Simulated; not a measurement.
Species: Ac. Configuration: [Rn] 6d(up 0.5, down 0.5) 7s(up 1, down 1) (fractional occupations, a model configuration).

All-electron calculation, scalar-relativistic Kohn-Sham, BLYP, spin-polarised, spherical densities, point nucleus. Program: a radial shooting solver on a logarithmic mesh with Libxc functionals.

Energy parts (hartree):
total: -25705.0865
kinetic: 29870.1730
electron-nucleus: -64764.6296
Hartree: 9635.3373
exchange-correlation: -445.9672

Orbitals (lengths in bohr, moments of r in powers of bohr):
1s: occ. 2; eigenvalue (hartree) -3937.091; <r^2> 0.0002866; <r^4> 2.324e-07; <1/r> 116.0; <r> 0.01431
2s: occ. 2; eigenvalue (hartree) -726.8079; <r^2> 0.004303; <r^4> 0.00003237; <1/r> 27.31; <r> 0.06016
2p: occ. 6; eigenvalue (hartree) -610.0337; <r^2> 0.003790; <r^4> 0.00002864; <1/r> 23.16; <r> 0.05562
3s: occ. 2; eigenvalue (hartree) -181.2258; <r^2> 0.02758; <r^4> 0.001146; <1/r> 10.09; <r> 0.1552
3p: occ. 6; eigenvalue (hartree) -148.5422; <r^2> 0.02926; <r^4> 0.001339; <1/r> 8.909; <r> 0.1588
3d: occ. 10; eigenvalue (hartree) -118.8137; <r^2> 0.02431; <r^4> 0.001031; <1/r> 8.297; <r> 0.1442
4s: occ. 2; eigenvalue (hartree) -45.01182; <r^2> 0.1286; <r^4> 0.02368; <1/r> 4.385; <r> 0.3376
4p: occ. 6; eigenvalue (hartree) -34.32790; <r^2> 0.1492; <r^4> 0.03254; <1/r> 3.884; <r> 0.3625
4d: occ. 10; eigenvalue (hartree) -23.10991; <r^2> 0.1639; <r^4> 0.04159; <1/r> 3.506; <r> 0.3774
4f: occ. 14; eigenvalue (hartree) -11.03995; <r^2> 0.1688; <r^4> 0.05187; <1/r> 3.154; <r> 0.3788
5s: occ. 2; eigenvalue (hartree) -9.64726; <r^2> 0.5693; <r^4> 0.4562; <1/r> 1.945; <r> 0.7138
5p: occ. 6; eigenvalue (hartree) -6.42369; <r^2> 0.7267; <r^4> 0.7587; <1/r> 1.680; <r> 0.8047
5d: occ. 10; eigenvalue (hartree) -2.93295; <r^2> 1.050; <r^4> 1.689; <1/r> 1.371; <r> 0.9611
6s: occ. 2; eigenvalue (hartree) -1.48445; <r^2> 2.855; <r^4> 11.74; <1/r> 0.8196; <r> 1.598
6p: occ. 6; eigenvalue (hartree) -0.73091; <r^2> 4.405; <r^4> 29.28; <1/r> 0.6514; <r> 1.977
6d: occ. 1; eigenvalue (hartree) -0.07607; <r^2> 15.38; <r^4> 469.2; <1/r> 0.3630; <r> 3.580
7s: occ. 2; eigenvalue (hartree) -0.13908; <r^2> 21.36; <r^4> 707.9; <1/r> 0.2885; <r> 4.346

The highest occupied level is 6d at -2.070 eV. The density falls to 0.001 e/bohr^3 at r = 5.54 bohr. Summed over all electrons, <r^2> = 111.9 bohr^2, which gives a Langevin (diamagnetic) susceptibility term of -88.6 x 10^-6 cm^3/mol.

The run behind this took 0.37 s of wall time on one thread (processor not recorded).
